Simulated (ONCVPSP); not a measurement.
Fr, ONCV: configuration errors across variants

francium, optimised norm-conserving Vanderbilt (ONCV), made with ONCVPSP 4.0.1 (LDA (Perdew-Zunger), scalar-relativistic). Core [Xe] 4f14 5d10, reference 6s2 6p6 7s1. Waves: 6s+7s: rc 2.65 bohr, ncon 4, nbas 8, qcut 4.9 1/bohr, 2 projectors; 6p: rc 2.95 bohr, ncon 3, nbas 6, qcut 5.7 1/bohr, 1 projector; d scattering state at 0.28 Ha: rc 2.90 bohr, ncon 4, nbas 8, qcut 3 1/bohr, 1 projector. Local part: polynomial inside 2.30 bohr (lpopt 5, dvloc0 6 Ha). Core correction: Teter function fitted to the true core (icmod 2), fcfact 0.7.

In the d channel the program set the typed energies aside and used 0.050 Ha.

All-electron excitation energies from the reference (eV): (1) 6s2 6p6 7s0 4.193; (2) 6s2 6p6 7s0.5 1.627; (3) 6s2 6p6 7s0 7p1 1.731; (4) 6s1 6p6 7s1 33.586.

Errors AE − PS in meV (a dash: test not solved or not reliable):

```csv
change,(1),(2),(3),(4),bound ghosts,GHOST(+) flags above zero
base,-0.3,-0.1,+0.9,-89,none,s
"core correction Teter function, fcfact 2.75, rcfact 1.05",-0.2,-0.1,+1.0,-63,none,s
d: rc 2.64,-0.3,-0.1,+0.9,-89,none,s
d: rc 3.66,-0.3,-0.1,+0.9,-89,none,s
"local potential polynomial inside 2.30 bohr (lpopt 5, dvloc0 8 Ha)",-0.3,-0.1,-1.1,-97,none,none
s: nproj 3,-0.3,-0.1,+0.9,-89,none,s
```

(1) Give the same row for: p: qcut 4.9.

## Answers

(1) -0.3, -0.1, +1.7, -78; bound ghosts: none; GHOST(+) flags above zero: s.

Cost: 7 timed runs behind this took 5.5 to 6.7 s of wall time each (median 6.3 s), on one thread (processor not recorded).
